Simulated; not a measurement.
Candidate structures and what became of them. C3H10Ge, drawn as C[CH](C)[GeH3]. Multiplicity 1 throughout.

Atoms are numbered as in this geometry, which each start damages in one way:

```xyz
14

C     -0.6089     1.2494    -0.6328
C     -0.2445     0.1705     0.3861
C     -1.0391    -1.1107     0.1369
Ge     1.6706    -0.2074     0.2977
H     -1.6920     1.4873    -0.5670
H     -0.3765     0.9080    -1.6644
H     -0.0357     2.1775    -0.4236
H     -0.4765     0.5454     1.4062
H     -2.1283    -0.9063     0.2136
H     -0.8187    -1.5177    -0.8733
H     -0.7744    -1.8751     0.8981
H      2.0329    -1.2800     1.3562
H      2.4653     1.0924     0.5825
H      2.0257    -0.7333    -1.1164
```
Charge 0, spin multiplicity 1.

The numbers are results of PBE0/def2-TZVP, restricted, not measurements.

|  | start | first stationary point | final structure | point group | ΔE (kcal/mol) |
|---|---|---|---|---|---|
| A | all coordinates scaled by 1.40 | minimum | same bonds | Cs | 0.0 |
| B | bond C3-H10 stretched by 0.5 A | minimum | same bonds | Cs | 0.0 |
| C | positions of C3 and Ge4 exchanged | minimum | same bonds | Cs | 0.0 |
| D | bond C2-H8 stretched by 1.4 A | minimum | same bonds | Cs | 0.0 |
| E | all coordinates scaled by 0.85 | minimum | same bonds | Cs | 0.0 |
| F | positions of C1 and Ge4 exchanged | minimum | same bonds | Cs | 0.0 |

ΔE is the electronic energy of the final structure above the lowest one found. Bonds are judged by distance (1.2 times the sum of covalent radii, 1.32 for bridging hydrogen, 1.5 where pieces are held stiffly; atoms across a flat four-ring of two O, N, S or halogen bridges, and doubly bridged s-block atoms, are not joined). A few starts can't show that the lowest structure is among them.
The multiplicity was held at 1; other spin states were not compared, and one may lie lower.
